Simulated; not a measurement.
`C=N[SiH2]Br` and `C=N[SiH2]S` differ in one atom or group.

PBE0-D4/def2-TZVP geometries, multiplicity 1. Each molecule was computed in one conformer, which needn't be the lowest.

Scalar relativity is left out up to krypton. Spin–orbit coupling is left out; it splits and shifts lone-pair levels of the heavy atoms by tenths of an eV.

```tsv
property	`C=N[SiH2]Br`
HOMO energy (ωB97M-V/def2-TZVPP) / eV	-9.92
zero-point energy (PBE0-D4/def2-TZVP) / kJ/mol	128.7
size of the dipole moment (PBE/def2-TZVPP) / D	2.24
LUMO energy (PBE/def2-TZVPP) / eV	-2.53
HOMO–LUMO gap (ωB97M-V/def2-TZVPP) / eV	10.68
ideal-gas entropy at 298 K and 1 bar (rigid rotor, harmonic PBE0-D4/def2-TZVP) / J/(mol·K)	328
```

Task: Give the same properties after the change, and the shifts. (Estimate.)

Result: The calculation gave: 
```csv
property,`C=N[SiH2]S`,shift
HOMO energy (ωB97M-V/def2-TZVPP) / eV,-9.62,0.30
zero-point energy (PBE0-D4/def2-TZVP) / kJ/mol,150.8,22.1
size of the dipole moment (PBE/def2-TZVPP) / D,1.38,-0.86
LUMO energy (PBE/def2-TZVPP) / eV,-2.28,0.25
HOMO–LUMO gap (ωB97M-V/def2-TZVPP) / eV,10.66,-0.02
"ideal-gas entropy at 298 K and 1 bar (rigid rotor, harmonic PBE0-D4/def2-TZVP) / J/(mol·K)",328,0
```

The zero-point energy changes by 22.1 kJ/mol with +3 modes. Dipoles are sizes alone; their direction can turn.

Positive LUMOs are unbound, so they and the gaps depend on the basis.

Wall times of runs on species here (8 to 9 atoms): PBE0-D4/def2-TZVPP single point (2 runs), 1.9 to 2.8 s each; B97M-V/def2-TZVPP single point (2 runs), 7 s each; PBE0-D4/def2-TZVP relaxation (2 runs), 18 to 29 s each; PBE0-D4/def2-TZVP vibrational analysis (2 runs), 72 s to 1.8 min each. They ran on 2 to 4 threads of Arm Neoverse V2 or Intel Xeon Platinum 8488C. The hosts were shared, so the times are rough. The program was a development build.
